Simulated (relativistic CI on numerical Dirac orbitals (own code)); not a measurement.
Slater and spin-orbit integrals, Ra XXXVII

Method of calculation: Dirac-Coulomb-Breit CI, orbitals from a KLI potential per configuration, QED by a radiative potential, unscaled Slater integrals (own radial code, finite nucleus).

Slater integrals F^k, G^k are unscaled and averaged over j, outside the closed core [Ar] 3d10 4p6 4d10; ζ comes from projecting the Hamiltonian with its Breit term on Σ l·s of the shell.

- 4s2 4f6: F^2(4f,4f) = 312700, F^4(4f,4f) = 204170, F^6(4f,4f) = 149420, ζ(4f) = 23529 cm⁻¹; <r>(4f) = 0.3367, <r^2>(4f) = 0.1296 (bohr units).
- 4s2 4f5 5s: F^2(4f,4f) = 315230, F^4(4f,4f) = 205920, F^6(4f,4f) = 150740, ζ(4f) = 23966, G^3(4f,5s) = 41821 cm⁻¹; <r>(4f) = 0.3344, <r^2>(4f) = 0.1277, <r>(5s) = 0.6047, <r^2>(5s) = 0.408 (bohr units).
- 4s2 4f5 5p: F^2(4f,4f) = 315400, F^4(4f,4f) = 206050, F^6(4f,4f) = 150830, ζ(4f) = 24012, F^2(4f,5p) = 127260, G^2(4f,5p) = 36832, G^4(4f,5p) = 35513, ζ(5p) = 383460 cm⁻¹; <r>(4f) = 0.3342, <r^2>(4f) = 0.1276, <r>(5p) = 0.6399, <r^2>(5p) = 0.4587 (bohr units).

Averages of the first 5 configurations, taken without configuration mixing, which lowers the lowest level and can move excited configurations by several eV; other configurations of the list can lie among them:

```
Configuration  Parity  States  Average energy above the lowest level (eV)
      4s2 4f6    even    3003                                        48.3
   4s2 4f5 5s     odd    4004                                       304.8
   4s2 4f5 5p    even   12012                                       417.6
       4s 4f7     odd    6864                                       984.6
   4s2 4f5 6s     odd    4004                                       779.6
```

The run behind this took 2.5 s on one thread (processor not recorded).
